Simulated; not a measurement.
The einsteinium ion Es+, configuration [Rn] 5f11 7s1.

Method: scalar-relativistic Kohn-Sham, BLYP, spin-unpolarised, spherical densities, point nucleus; computed with a radial shooting solver on a logarithmic mesh with Libxc functionals.

Energy parts (Ry):
total: -67664.3544
kinetic: 82671.1372
electron-nucleus: -174109.2223
Hartree: 24857.1572
exchange-correlation: -1083.4266

Orbitals (lengths in bohr, moments of r in powers of bohr):
orbital  occ.  eigenvalue (Ry)      <r>
1s          2        -10245.25  0.01216
2s          2        -1971.848  0.05104
2p          6        -1588.305  0.04873
3s          2        -509.5237   0.1320
3p          6        -404.9892   0.1382
3d         10        -325.2417   0.1262
4s          2        -135.4810   0.2837
4p          6        -101.4940   0.3093
4d         10        -71.12465   0.3197
4f         14        -40.21095   0.3101
5s          2        -31.33293   0.5770
5p          6        -20.47910   0.6549
5d         10        -10.14041   0.7579
5f         11         -0.81264    1.156
6s          2         -4.76118    1.275
6p          6         -2.28687    1.632
6d          0         -0.46567    3.060
7s          1         -0.70086    3.527
7p          0         -0.37915    4.966

The highest occupied level is 7s at -9.536 eV. For comparison, the ionisation energy in NIST's Atomic Spectra Database is 12.2 eV (semi-empirical). In exact Kohn-Sham theory the highest level is minus the ionisation energy, but local and semilocal functionals leave it too shallow, through self-interaction and a potential that decays too fast; potentials with the right tail come closer. Summed over all electrons, <r^2> = 68.23 bohr^2, which gives a Langevin (diamagnetic) susceptibility term of -54 x 10^-6 cm^3/mol. The density falls to 0.001 e/bohr^3 at r = 4.38 bohr.

Beside tabulated values, note that spin-unpolarised runs miss the spin-polarisation part of the exchange energy of open shells, and scalar-relativistic runs lack spin-orbit coupling.

Run time: the run behind this took 0.23 s (wall time) on one thread of Arm Neoverse V2. The host was shared with other jobs, which can slow a run.
